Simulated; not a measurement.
Reactions of C3H6F2O (`CC(F)OCF`).

Gas-phase electronic energies from the program, PBE0-D4/def2-TZVP geometries. CCSD(T)/CBS is the MP2 limit (def2-TZVPP, def2-QZVPP) plus CCSD(T) − MP2 in def2-TZVPP, frozen cores. This one scheme is used for every species. For Ge outer-core shells are correlated without core-valence functions, which leaves a few kJ/mol of doubt a bond. Scalar relativity is left out up to krypton. One conformer a species, not always the lowest.

Order these by ΔE at CCSD(T)/CBS, lowest first. (Estimate.)
A. `CC(F)OCF` + `CCN` → `NCCCF` + `CC(O)F`
B. `CC(F)OCF` + `O[SiH](Cl)[GeH3]` → `CO[SiH](Cl)[GeH3]` + `FCOCF`
C. `CC(F)OCF` + H₂ → `COC(C)F` + H–F
D. `CC(F)OCF` + `C=C=CO` → `C=C=COC` + `FCOCF`
E. `CC(F)OCF` + `[NH2][GeH2][OH]` → `[OH][GeH2][NH]CF` + `CC(O)F`
F. `CC(F)OCF` + `[SiH3]S` → `CC(F)S[SiH3]` + `OCF`
G. `CC(F)OCF` + H₂ → `FCOCF` + CH₄

C (-0.77 eV), G (-0.41 eV), E (-0.22 eV), A (-0.12 eV), F (+0.16 eV), D (+0.69 eV), B (+0.92 eV).

Largest T1 diagnostic: 0.013, for `C=C=CO`.

Wall times of runs on species here: PBE0-D4/def2-TZVP vibrational analysis (14 runs), 0.15 s to 3.9 min each. They ran on 2 to 4 threads of various Arm Neoverse and Intel Xeon processors (where recorded). Some shared hosts; development build.
